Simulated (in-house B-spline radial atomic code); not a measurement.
**RPA and G0W0 on r2SCAN: the actinium ion Ac⁶⁺**

Configuration [Xe] 4f14 5d10 6s2 6p3, highest spin, mean-field start r2SCAN. Computed with a B-spline radial code for spherical atoms: all electrons, scalar-relativistic (spin-free one-electron X2C), finite nucleus, each spin shell either full or empty, empty states to l = 9 with an (l + 1/2)⁻⁴ tail; G0W0 by contour deformation at full frequency.

Without the two-electron picture change, the correlation of inner shells comes somewhat too large for so heavy an element.

Spin-orbit coupling, left out, splits p levels strongly here.

Command:
```bash
python run_gw.py task.json out
```
Settings (radii: box in bohr, nucleus in fm):
```
Z                        89
electrons                83
configuration            [Xe] 4f14 5d10 6s2 6p3
hamiltonian              x2c
method                   r2scan
lmax                     9
rms_radius               5.66974
spin_polarised           True
box_radius               9.29
intervals                66
```

Cost of the run: 13 s on 1 thread of Arm Neoverse N1, on a shared host.

Energies (hartree):

```json
{"term": "mean-field total", "value": "-25704.09882"}
{"term": "Hartree-Fock functional on these orbitals", "value": "-25697.34829"}
{"term": "direct second order", "value": "-8.4808"}
{"term": "second-order exchange", "value": "2.0963"}
{"term": "SOSEX correction", "value": "1.9899"}
```

**Question.** What is the RPA correlation energy, and what remains with SOSEX?

**Answer.** RPA gives -7.5492 hartree (-2.47 eV per electron); RPA + SOSEX gives -5.5593, and the second-order doubles -6.3845 hartree (no singles). SOSEX takes back 26 % of the RPA value.

Quasi-particle levels (eV):

| level | occupied | mean field | Σx - vxc | Σc | QP weight | G0W0 |
| --- | --- | --- | --- | --- | --- | --- |
| 6p up | yes | -78.39 | -5.32 | ? | ? | ? |
| 6s down | yes | -97.48 | -3.84 | -2.99 | 0.963 | -104.32 |
| 5d down | yes | -143.66 | -10.68 | 0.63 | 0.916 | -153.71 |
| 6p down | no | -73.53 | 6.83 | -2.82 | 0.953 | -69.52 |

G0W0 = mean field + (Σx - vxc) + Σc, with Σc (partial-wave tail included) taken at the quasi-particle energy. Only the outer levels were computed. Levels of low weight are left out.

**Question.** Where does G0W0 put 6p up?

**Answer.** At -84.54 eV, with Σc = -0.83 eV and a quasi-particle weight of 0.953. The tabulated removal energy is 79 ± 2 eV (NIST, tabulated theory); the calculation leaves out spin-orbit coupling, Breit and QED terms, and what these don't explain is the method's own error.
